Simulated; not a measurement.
The numbers below are computed, except where a source is named.
Hg4+, configuration [Xe] 4f14 5d8.

Code: a radial shooting solver on a logarithmic mesh with Libxc functionals. Model: non-relativistic Kohn-Sham, BLYP, spin-polarised, spherical densities, point nucleus; open shells are filled with parallel spins first (spin-orbit coupling, left out, can overturn this in heavy ions); relativity is left out, which matters for an element this heavy.

Energy parts (eV):
part                       energy
total                  -500948.08
kinetic                 500847.66
electron-nucleus      -1189147.80
Hartree                 196824.48
exchange-correlation     -9472.42

Orbitals (lengths in bohr, moments of r in powers of bohr; r(90%) holds 90 % of the orbital's charge):
orbital  occ.  eigenvalue (eV)      <r>       <r^4>  r(90%)
1s up       1        -75076.77  0.01892   5.766e-07  0.0336
1s down     1        -75076.77  0.01892   5.766e-07  0.0336
2s up       1        -12610.27  0.07966  0.00009260   0.122
2s down     1        -12610.06  0.07966  0.00009260   0.122
2p up       3        -12132.69  0.06730  0.00005793   0.109
2p down     3        -12132.53  0.06730  0.00005793   0.109
3s up       1        -3006.818   0.2008    0.003136   0.293
3s down     1        -3006.730   0.2008    0.003135   0.293
3p up       3        -2780.876   0.1912    0.002768   0.285
3p down     3        -2780.787   0.1912    0.002767   0.285
3d up       5        -2359.109   0.1669    0.001835   0.258
3d down     5        -2358.966   0.1669    0.001835   0.258
4s up       1        -682.7835   0.4412     0.06898   0.631
4s down     1        -682.6195   0.4412     0.06894   0.630
4p up       3        -584.7537   0.4448     0.07410   0.643
4p down     3        -584.5780   0.4447     0.07404   0.643
4d up       5        -404.2321   0.4515     0.08696   0.672
4d down     5        -404.0201   0.4514     0.08680   0.671
4f up       7        -161.3760   0.4712      0.1402   0.750
4f down     7        -161.1083   0.4707      0.1389   0.748
5s up       1        -142.3822   0.9921       1.745    1.41
5s down     1        -141.0139   0.9906       1.738    1.41
5p up       3        -110.3523    1.067       2.431    1.54
5p down     3        -108.9108    1.066       2.430    1.54
5d up       5         -58.9754    1.324       6.512    1.97
5d down     3         -57.5141    1.329       6.694    1.99
6s up       0         -41.5631    2.312       49.47    3.27
6s down     0         -40.9269    2.335       51.42    3.30
6p up       0         -33.6029    2.603       79.88    3.68
6p down     0         -33.1413    2.631       83.15    3.72

The highest occupied level is 5d down at -57.514 eV. The electron density at the nucleus is 3.676e+05 e/bohr^3. The density falls to 0.001 e/bohr^3 at r = 3.06 bohr. Virial ratio -V/T = 2.00020. The spin density at the nucleus is -1.448 e/bohr^3 (1s -0.034, 2s -0.185, 3s -0.146, 4s 0.212, 5s -1.295). For comparison, the ionisation energy in NIST's Atomic Spectra Database is 61.2 eV (measured). In exact Kohn-Sham theory the highest level is minus the ionisation energy, but local and semilocal functionals leave it too shallow, through self-interaction and a potential that decays too fast; potentials with the right tail come closer. Summed over all electrons, <r^2> = 34.62 bohr^2, which gives a Langevin (diamagnetic) susceptibility term of -27.4 x 10^-6 cm^3/mol. Spin moment in Bohr magnetons: 2.

The run behind this took 0.32 s of wall time on one thread (processor not recorded).
